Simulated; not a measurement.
Values are calculated unless marked as measured or tabulated.
The nobelium ion No3+, 99 electrons, occupied as [Rn] 5f13. Code: a radial shooting solver on a logarithmic mesh with Libxc functionals. Model: Dirac Kohn-Sham, Wu-Cohen GGA, spin-unpolarised, spherical densities, finite nucleus; open shells fill j = l - 1/2 first; Fermi nuclear charge, rms radius 5.9 fm (estimated from 0.836 A^(1/3) + 0.57 fm).

Radial electron density D(r) = 4 pi r^2 rho(r):

| r (bohr) | D(r) (e/bohr) |
|---|---|
| 0.001845 | 79.18 |
| 0.00213 | 90.66 |
| 0.00246 | 102.8 |
| 0.002864 | 116.1 |
| 0.003308 | 128.7 |
| 0.00382 | 140.7 |
| 0.004447 | 152.0 |
| 0.005136 | 160.7 |
| 0.005931 | 166.7 |
| 0.006905 | 169.4 |
| 0.007975 | 168.5 |
| 0.00921 | 164.4 |
| 0.01072 | 157.8 |
| 0.01238 | 151.3 |
| 0.0143 | 146.7 |
| 0.01665 | 146.5 |
| 0.01923 | 152.3 |
| 0.0222 | 164.0 |
| 0.02585 | 180.1 |
| 0.02985 | 194.2 |
| 0.03448 | 202.0 |
| 0.04014 | 199.5 |
| 0.04635 | 187.9 |
| 0.05353 | 173.6 |
| 0.06182 | 165.6 |
| 0.07197 | 170.8 |
| 0.08312 | 186.1 |
| 0.09599 | 199.8 |
| 0.1117 | 197.5 |
| 0.1291 | 176.1 |
| 0.149 | 148.4 |
| 0.1735 | 132.8 |
| 0.2004 | 138.2 |
| 0.2314 | 150.3 |
| 0.2694 | 147.6 |
| 0.3111 | 122.8 |
| 0.3593 | 89.15 |
| 0.4183 | 63.81 |
| 0.4831 | 55.73 |
| 0.5579 | 55.28 |
| 0.6495 | 52.34 |
| 0.7501 | 44.57 |
| 0.8663 | 35.08 |
| 1.009 | 26.41 |
| 1.165 | 19.98 |
| 1.345 | 14.59 |
| 1.553 | 9.863 |
| 1.808 | 5.777 |
| 2.089 | 3.015 |
| 2.412 | 1.334 |
| 2.808 | 0.4655 |
| 3.243 | 0.1407 |
| 3.745 | 0.03366 |
| 4.36 | 0.005544 |
| 5.035 | 0.0007376 |

D(r) has 5 maxima, at r = 0.00713, 0.0359, 0.102, 0.247, 0.545 bohr, and minima at 0.0155, 0.0633, 0.178, 0.519 bohr, inside which lie 2.13, 10.75, 30.26, 64.52 electrons.

Cost: the calculation behind this took 0.29 s (wall time) on one thread (processor not recorded).
